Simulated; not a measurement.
Db, 105 electrons, occupied as [Hg] 5f14 6p5.5 6d3 7s2 6f0.5 (fractional occupations, a model configuration). Calculated with a radial shooting solver on a logarithmic mesh with Libxc functionals: Dirac Kohn-Sham, PBEsol, spin-unpolarised, spherical densities, finite nucleus; open shells are shared between the two j in proportion to 2j + 1; Fermi nuclear charge, rms radius 5.96 fm (estimated from 0.836 A^(1/3) + 0.57 fm).

Spin-orbit splittings of the eigenvalues, e(l+1/2) - e(l-1/2), with zeta = 2 splitting/(2l+1) and mean radii in bohr:

| shell | occ. | splitting (eV) | zeta (eV) | <r> j=l-1/2 | <r> j=l+1/2 |
|---|---|---|---|---|---|
| 2p | 6 | 7568 | 5045 | 0.03593 | 0.04810 |
| 3p | 6 | 1802 | 1202 | 0.1111 | 0.1328 |
| 3d | 10 | ? | ? | 0.1136 | 0.1197 |
| 4p | 6 | 499.9 | 333.3 | 0.2532 | 0.2938 |
| 4d | 10 | 85.88 | 34.35 | 0.2862 | 0.2975 |
| 4f | 14 | 24.53 | 7.008 | 0.2782 | 0.2835 |
| 5p | 6 | 135.4 | 90.28 | 0.5283 | 0.6119 |
| 5d | 10 | 19.73 | 7.892 | 0.6597 | 0.6871 |
| 5f | 14 | 3.351 | 0.9575 | 0.8855 | 0.9116 |
| 6p | 5.5 | 22.97 | 15.31 | 1.216 | 1.480 |
| 6d | 3 | 1.319 | 0.5278 | 2.235 | 2.422 |
| 6f | 0.5 | 8.277e-07 | 2.365e-07 | 27.19 | 27.19 |

Estimate the 3d splitting.

Answer. 331.9 eV (zeta = 132.7 eV).

The calculation behind this took 0.73 s of wall time on one thread (processor not recorded).
